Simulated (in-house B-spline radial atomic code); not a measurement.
Checks on a self-consistent run for Fm³⁴⁺, [Kr] 4d10 4f14 5s2 5p4. Computed with a B-spline radial code for spherical atoms: Dirac-Hartree-Fock, average of configuration, Fermi nucleus of rms radius 5.88517 fm.

```
orbital       q       ε (Eh)    <1/r>         <r²>  small-component weight
  1s1/2       2  -5296.27124  143.398  0.000205092                 0.15514
  2s1/2       2  -1061.49781  37.0155   0.00297388                0.037242
  2p1/2       2  -1027.20314  37.0086   0.00200939                0.037458
  2p3/2       4   -812.06201  25.1134   0.00316109                 0.03049
  3s1/2       2   -306.92871  13.3449    0.0192558                0.012982
  3p1/2       2   -291.25451  13.2535    0.0171544                 0.01295
  3p3/2       4   -239.99848  10.1052     0.023101                0.010921
  3d3/2       4   -215.88689  9.98475    0.0171846                0.010769
  3d5/2       6   -206.09262  9.40834    0.0187413                0.010286
  4s1/2       2   -110.78594  5.75139    0.0867308               0.0049049
  4p1/2       2   -103.44586  5.63913    0.0856539               0.0047994
  4p3/2       4    -89.12555   4.5993      0.10917               0.0040878
  4d3/2       4    -77.61464     4.43     0.105379               0.0038686
  4d5/2       6    -75.02628  4.22956     0.112397               0.0036948
  4f5/2       6    -60.03796  4.00314    0.0988004               0.0033555
  4f7/2       8    -59.31567  3.92808     0.101895                0.003283
  5s1/2       2    -51.44485  2.79487     0.316057               0.0019538
  5p1/2  1.3333    -48.16734  2.72191     0.326992               0.0018956
  5p3/2  2.6667    -43.63134  2.34652      0.39552                0.001669
```

Electron-electron repulsion V_ee = 9395.1130 hartree.

(1) What total energy follows from the eigenvalues?

(2) Does the Dirac virial theorem hold?

(3) What diamagnetic shielding (Lamb formula) and susceptibility (Langevin formula) do the radii give?

Results:

(1) The eigenvalues count the repulsion twice, so E = Σqε - V_ee = -24938.454 - 9395.113 = -34333.567 hartree; the run printed -34333.567.

(2) For a point nucleus E = -2c²Σq·w, with w the small-component weight. Here Σq·w = 0.91266 and c = 137.0360, so the ratio E/(-2c²Σq·w) is 1.001633; the finite nucleus accounts for the departure from 1.

(3) σ = (α²/3)Σq<1/r> = 880.5/(3·137.036²) = 15629 ppm, and χ = -0.79199×10⁻⁶·Σq<r²> = -4.576×10⁻⁶ cm³/mol with Σq<r²> = 5.7776 bohr². Both are non-relativistic formulas without the paramagnetism of open shells; for so heavy an element the full relativistic shielding is larger by tens of per cent and can be twice as large.

Timing: a run of the calculation behind this took 0.92 s of wall time on one thread (processor not recorded).
